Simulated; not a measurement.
Species: Ac+. Configuration: [Rn] 5f2 (not the ground configuration). Calculated with a radial shooting solver on a logarithmic mesh with Libxc functionals: scalar-relativistic Kohn-Sham, PBEsol, spin-unpolarised, spherical densities, finite nucleus; Fermi nuclear charge, rms radius 5.6697 fm.

Local quantities along the radius. ELF = 1/(1 + alpha^2) is the electron localisation function; alpha = (tau - tau_W)/tau_unif compares the Pauli kinetic energy density with that of the uniform gas; 4 pi r^2 rho is in e/bohr; s = |grad rho|/(2 (3 pi^2)^(1/3) rho^(4/3)) is the reduced gradient; r v_xc is r times the local exchange-correlation potential (hartree bohr). tau is taken from the large components.

r (bohr)    ELF    alpha  4 pi r^2 rho       s   r v_xc
0.000915  1.000  0.02082         16.44  0.9687  -0.1346
0.00126   0.999  0.02376         25.18  0.8337  -0.1604
0.001735  0.999  0.02836         37.64  0.7380  -0.1943
0.00239   0.999  0.03588         54.41  0.6757  -0.2367
0.003265  0.998  0.04855         74.66  0.6433  -0.2857
0.004496  0.995  0.07296         97.26  0.6375  -0.3420
0.006192  0.985   0.1241         116.9  0.6588  -0.4001
0.008527  0.944   0.2443         126.9  0.7030  -0.4528
0.01174   0.772   0.5435         123.3  0.7415  -0.4922
0.01617   0.439    1.130         113.5  0.6718  -0.5198
0.02227   0.347    1.372         117.3  0.4215  -0.5745
0.03067   0.578   0.8550         146.3  0.2807  -0.7095
0.04223   0.743   0.5881         172.5  0.3600  -0.8447
0.05816   0.580   0.8510         157.0  0.4735  -0.8971
0.08009   0.351    1.360         136.6  0.3234  -0.9274
0.1094    0.608   0.8038         159.9  0.2167   -1.127
0.1507    0.661   0.7158         148.4  0.4111   -1.227
0.2075    0.301    1.522         100.2  0.3469   -1.147
0.2858    0.622   0.7793         114.6  0.1781   -1.401
0.3935    0.659   0.7189         92.22  0.4453   -1.459
0.542     0.315    1.473         44.15  0.4908   -1.233
0.7463    0.615   0.7907         33.59  0.3556   -1.317
1.028     0.518   0.9643         19.98  0.5955   -1.238
1.415     0.383    1.270         10.11  0.5551   -1.109
1.949     0.649   0.7348         6.100  0.6669   -1.094
2.663     0.446    1.115         2.394   1.214  -0.9062
3.667     0.038    5.040        0.5299   2.109  -0.6025
5.05      0.004    15.22        0.1422   2.088  -0.4564
6.955     0.002    20.26       0.06075   2.445  -0.4196
9.578     0.001    35.78       0.01852   4.484  -0.3166
13.19     0.000    106.1      0.002634   11.21  -0.2282

On this mesh the ELF has minima near r = 0.019, 0.080, 0.21, 0.54, 1.2 bohr, which separate the shells, and maxima near 0.042 (0.74), 0.13 (0.70), 0.34 (0.72), 0.88 (0.65), 1.9 (0.65).

Timing: the run behind this took 0.21 s of wall time on one thread of Arm Neoverse V2. The host was shared with other jobs, which can slow a run.
